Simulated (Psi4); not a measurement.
Input for Psi4:
```
memory 2 GB

molecule mol {
0 2
C     0.776639   -0.108025   -0.026089
C    -0.679178    0.098557    0.005015
H     1.445869    0.690591    0.226322
H     1.184905   -1.087008   -0.181906
H    -1.085918   -0.072996    1.012042
H    -0.938840    1.121188   -0.267949
H    -1.190783   -0.594965   -0.662065
}

set {
  basis def2-tzvp
  reference uhf
  freeze_core true
  mp2_type conv
  scf_type pk
  puream true
  d_convergence 1e-8
}

energy('mp2')
print_variables()
```

Q: Estimate the SCF-reference <S^2> that MP2/def2-TZVP run with Psi4 1.11 returns for this input.

A: 0.763

Q: Estimate the nuclear repulsion energy that MP2/def2-TZVP returns for this input.

A: 37.2771 Eh

Q: Estimate the MP2 correlation energy that MP2/def2-TZVP returns for this input.

A: -0.3163 Eh

Q: What number of basis functions does MP2/def2-TZVP give?

A: 92

Q: What is the computed total energy (MP2/def2-TZVP)?

A: -78.9445 Eh

These values belong to the state on which the SCF converged, which isn't shown to be the lowest.
